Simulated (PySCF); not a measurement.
C3H2F4, SMILES FC(F)(C(F)=C)F.

The structure is a stationary point at B3LYP-D3(BJ)/def2-SVP.

Two levels are set side by side: TDA-PBE/def2-SVPD (PySCF) and TDA-LC-ωPBE/def2-SVPD (PySCF). Vertical, same geometry. The lowest singlet is HOMO→LUMO+1 96 % with PBE and HOMO→LUMO 92 % with the other functional; states are paired by order. Differences are taken from unrounded values.

```csv
quantity,TDA-LC-ωPBE
lowest singlet excitation (eV),8.10
lowest triplet excitation (TDA) (eV),4.12
first bright state (f over 0.05) (eV),8.10
its oscillator strength,0.50
```

What does TDA-PBE give, and how far is it from TDA-LC-ωPBE? (Estimate from the structure and the level; the computed values follow.)


```
quantity                               TDA-PBE  TDA-PBE minus TDA-LC-ωPBE
-------------------------------------  -------  -------------------------
lowest singlet excitation (eV)            7.41                      -0.70
lowest triplet excitation (TDA) (eV)      4.37                       0.25
first bright state (f over 0.05) (eV)     7.72                      -0.38
its oscillator strength                   0.40                      -0.10
```

Functionals without exact exchange tend to place singlet excitations lower, as here. Differences between two approximate levels are no errors against the true value.

Rough cost on one machine, each run with all the roots and properties that it gave: TDA-LC-ωPBE against TDA-PBE about 3 times.
